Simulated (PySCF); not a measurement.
Compound: trimethyl phosphate, C3H9O4P.
InChI=1S/C3H9O4P/c1-5-8(4,6-2)7-3/h1-3H3

Torsions of this conformer, `[CH3:1][O:2][P:3](=[O:4])([O:5][CH3:6])[O:7][CH3:8]`: C1–O2–P3–O4 -42°, O2–P3–O5–C6 81°, O2–P3–O7–C8 -170°.

The closed-shell ground state was solved at several levels (PySCF, density fitting, gas phase, non-relativistic). Geometry: PBE0-D3(BJ)/def2-SVP, one conformer, isolated molecule.

```csv
level,basis functions,total energy (Eh),HOMO (eV),LUMO (eV),gap (eV),dipole (D)
PBE0/aug-cc-pVDZ,269,-761.5060,-8.40,-0.06,8.34,1.08
PBE0/def2-TZVP,308,-761.6807,-8.39,1.15,9.54,1.07
PBE0/cc-pVDZ,161,-761.4589,-8.05,1.79,9.84,0.85
PBE0/pcSseg-0,94,-759.9830,-8.43,1.48,9.91,0.13
```

(1) What might PBE0/def2-SVP (161 basis functions) give for the same quantities?

(2) Over all these levels, which gives the widest orbital gap and which the narrowest?

(3) How much does the basis alone move the frontier levels among the 5 PBE0 rows (the withheld one included)?

(4) How far do the dipole and the HOMO energy spread over the levels?

## Answers

(1) Total energy -761.0315 Eh, HOMO -8.19 eV, LUMO 1.78 eV, gap 9.97 eV, dipole 0.78 D.

(2) PBE0/def2-SVP has the widest, 9.97 eV, and PBE0/aug-cc-pVDZ the narrowest, 8.34 eV. From the narrowest to the widest the HOMO moves by +0.21 eV and the LUMO by +1.84 eV.

(3) The HOMO by 0.38 eV and the LUMO by 1.85 eV. By rising basis size (HOMO, LUMO in eV): pcSseg-0 -8.43, 1.48; cc-pVDZ -8.05, 1.79; def2-SVP -8.19, 1.78; aug-cc-pVDZ -8.40, -0.06; def2-TZVP -8.39, 1.15.

(4) The dipole runs from 0.13 to 1.08 D (mean 0.78 D) and the HOMO from -8.43 to -8.05 eV.

Wall time of the runs with 17 atoms in the input: PBE0/pcSseg-0 NMR shielding, 11 s; PBE0/def2-SVP NMR shielding, 23 s; PBE0/cc-pVDZ NMR shielding, 26 s; PBE0/aug-cc-pVDZ NMR shielding, 66 s; PBE0/def2-TZVP NMR shielding, 88 s. They ran on one thread of Arm Neoverse V1. This isn't a like-for-like benchmark. The hosts were shared, so the times are rough.
